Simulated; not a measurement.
Species: neutral split-vacancy SnV centre in a very small H-ended diamond cluster (C24H30Sn), charge 0, gas phase. Level: B3LYP-D3(BJ)/def2-SVP // PBE-D3(BJ)/def2-SVP. B3LYP has the VWN-RPA correlation part, as in Gaussian. def2 core potentials replace the inner electrons of Sn. 1 Ha = 627.51 kcal/mol.

| state | geometry | total energy (Ha) | <S²> |
|---|---|---|---|
| restricted singlet | restricted singlet | -1146.26694 | 0.00 |
| broken-symmetry singlet | restricted singlet | -1146.28414 | 0.98 |
| triplet | triplet | -1146.29700 | 2.02 |

Q: How much does spin polarisation lower the singlet? Give singlet minus triplet from the broken-symmetry energy, then after Yamaguchi's approximate spin projection, and say which state lies lower.

A: Restricted minus broken-symmetry singlet: 10.8 kcal/mol. Broken-symmetry singlet minus triplet: 8.07 kcal/mol. The projection scales this by <S²>T / (<S²>T − <S²>BS) = 2.02 / 1.04 = 1.94, which gives 15.7 kcal/mol, so the triplet lies lower at this level. The projection assumes that the triplet alone contaminates the singlet, and the two geometries differ; the broken-symmetry state wasn't relaxed, which puts the singlet too high.
